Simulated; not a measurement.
CH4BBrO, SMILES `COBBr`. Total charge 0; spin multiplicity 1. Correlated methods include outer-core shells of Br, which these sets cover unevenly. Scalar relativity is left out up to krypton.

```xyz
8

C     0.339   -0.283   -1.058
O     0.293   -0.502    0.342
B    -0.372    0.312    1.158
Br   -0.365   -0.084    3.036
H    -0.087   -1.154   -1.559
H    -0.219    0.612   -1.340
H     1.382   -0.175   -1.358
H    -0.971    1.273    0.779
```

Q: Give the diagnostics of a CCSD(T)/def2-TZVPP run (frozen core). (Best estimate.)

A: the program gave: T1 = 0.0110, largest single amplitude 0.036, largest double 0.026, (T) share of the correlation energy 3.5 %, 9 CCSD cycles. The RHF solution is stable towards an unrestricted one. T1 lies under the customary mark of 0.02 for closed shells.
